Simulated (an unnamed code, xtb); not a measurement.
One start relaxed at several levels (xtb for GFN2-xTB, else the unnamed code in def2-SVP; the unnamed code runs restricted): bis(trimethylsilyl) selenide (intended: SMILES C[Si](C)(C)[Se][Si](C)(C)C), torsions set: C1-Si2-Se5-Si6 = 180 deg, Si2-Se5-Si6-C7 = 180 deg.

```xyz
27

C     -1.9894     0.4151     3.1382
Si    -1.0502    -0.2211     1.6026
C     -2.1563    -1.2967     0.4755
C      0.4957    -1.1896     2.1444
Se    -0.1921     1.6050     0.4315
Si     0.9505     0.8029    -1.4394
C      1.6344     2.3212    -2.3668
C     -0.3416    -0.1247    -2.4870
C      2.3756    -0.3686    -0.9653
H     -2.9222     0.9000     2.8688
H     -1.3823     1.1404     3.6733
H     -2.2230    -0.3961     3.8216
H     -1.9381    -2.3502     0.6220
H     -1.9898    -1.0693    -0.5734
H     -3.2103    -1.1477     0.6876
H      1.1733    -0.5488     2.7013
H      0.2307    -2.0318     2.7767
H      1.0391    -1.5690     1.2845
H      2.2092     2.0226    -3.2396
H      2.2823     2.9139    -1.7273
H      0.8240     2.9637    -2.6998
H     -1.2268     0.4863    -2.6321
H      0.0567    -0.3795    -3.4648
H     -0.6533    -1.0446    -2.0020
H      3.1481     0.1449    -0.4031
H      2.0218    -1.2021    -0.3666
H      2.8342    -0.7766    -1.8609
```
Charge 0, spin multiplicity 1.

PBE started from a stationary point reached with GFN2-xTB; B3LYP (VWN5) started from a stationary point reached with GFN2-xTB. Bonds are judged by distance (1.2 times the sum of covalent radii, 1.32 for bridging hydrogen, 1.5 where pieces are held stiffly; atoms across a flat four-ring of two O, N, S or halogen bridges, and doubly bridged s-block atoms, are not joined).

```tsv
level	first stationary point	lowering from it (kcal/mol)	final structure	point group	C–Si bonds (Å)	Se–Si bonds (Å)	C–H bonds (Å)	lowest mode (cm⁻¹)	rough cost (core-s, shared machine)
GFN2-xTB	very flat minimum (lowest mode 14 cm⁻¹; its symmetry is not resolved)	0.0	same bonds	C2	1.904 to 1.908	2.331	1.085 to 1.086	14	-
PBE	minimum	0.0	same bonds	C2	1.893 to 1.896	2.324	1.108 to 1.111	42	1000 (from a pre-relaxed start)
B3LYP (VWN5)	minimum	0.0	same bonds	C2	1.889 to 1.892	2.325	1.101 to 1.104	39	4000 (from a pre-relaxed start)
```
